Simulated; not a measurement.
Two isomers of CH8BNSi: A = `BCN[SiH3]`, B = `BN[SiH2]C`.

Program: an electronic-structure code. Geometries: PBE0-D4/def2-TZVP. ΔE: electronic, gas phase. CBS: MP2 limit from def2 TZ/QZ plus the TZ coupled-cluster correction, frozen cores. This one scheme is used for every species. DFT in def2-TZVPP. B3LYP here is the variant with VWN-RPA as its local correlation; programs differ in this. One conformer a species, not always the lowest.

A:

```xyz
12

B    -1.946   -0.347    0.967
C    -0.663    0.342    0.451
N     0.330   -0.473   -0.206
Si    1.779    0.127   -0.896
H    -2.745    0.306    1.570
H    -2.173   -1.505    0.749
H    -0.226    0.909    1.290
H    -1.059    1.148   -0.206
H     0.027   -1.407   -0.422
H     2.531   -1.040   -1.425
H     1.553    1.103   -2.004
H     2.590    0.839    0.132
```

B:

```xyz
12

B    -0.8804    1.2821   -1.5610
N    -0.4081    1.0815   -0.2611
Si    0.8421   -0.0355    0.2396
C     0.1359   -1.4980    1.1542
H    -1.7598    2.0719   -1.7598
H    -0.3945    0.6538   -2.4585
H    -0.8433    1.6312    0.4673
H     1.7865    0.6898    1.1342
H     1.5479   -0.4663   -0.9911
H     0.9351   -2.1718    1.4749
H    -0.4112   -1.1792    2.0451
H    -0.5503   -2.0595    0.5160
```

**Question.** Which isomer does CCSD(T)/CBS put lower? Give the gap. (Estimate.)

**Answer.** Computed: B, by 54.4 kcal/mol.

**Question.** Give E(B) − E(A) in kcal/mol with CCSD(T)/def2-SVP, HF/def2-TZVPP, B2PLYP, B3LYP, PBE-D4, LDA (SPW92), ωB97M-V. (Best estimate.)

**Answer.** The program gave: CCSD(T)/def2-SVP -54.2, HF/def2-TZVPP -51.8, B2PLYP -54.3, B3LYP -53.3, PBE-D4 -53.0, LDA (SPW92) -53.0, ωB97M-V -53.9. None reverses the order clearly.

**Question.** Does the order hold for the free energy at 298.15 K (harmonic terms from PBE0-D4)? (An estimate is asked.)

**Answer.** The program gave: Yes: G(B) − G(A) = -51.3 kcal/mol, for one conformer each. Modes under 60 cm⁻¹, often nearly free rotors, make the harmonic entropy too high.

Largest T1 diagnostic: 0.012.

In def2-TZVPP, CCSD(T) changes the Hartree–Fock value by −2.7 kcal/mol (the triples alone add −0.5 kcal/mol) and MP2 changes it by −3.8 kcal/mol. Leaving LDA and LC-ωPBE aside and taking each functional with its dispersion term where it has one, the values, not all of them listed here, spread over 2.2 kcal/mol, from r2SCAN-D4 to revPBE-D4.

Wall times of runs on species here (12 atoms): revPBE-D4/def2-TZVPP single point (2 runs), 1.6 to 4.3 s each; PBE-D4/def2-TZVPP single point (2 runs), 2.1 to 4.6 s each; CCSD(T)/def2-SVP single point (2 runs), 3 to 7.5 s each; B97M-V/def2-TZVPP single point (2 runs), 6 to 14 s each; PBE0-D4/def2-TZVP relaxation (2 runs), 37 to 48 s each; PBE0-D4/def2-TZVP vibrational analysis (2 runs), 1.8 to 3.8 min each. They ran on 2 threads of Intel Xeon 6975P-C (where recorded). Some hosts were shared, so the times are rough. The program was a development build.
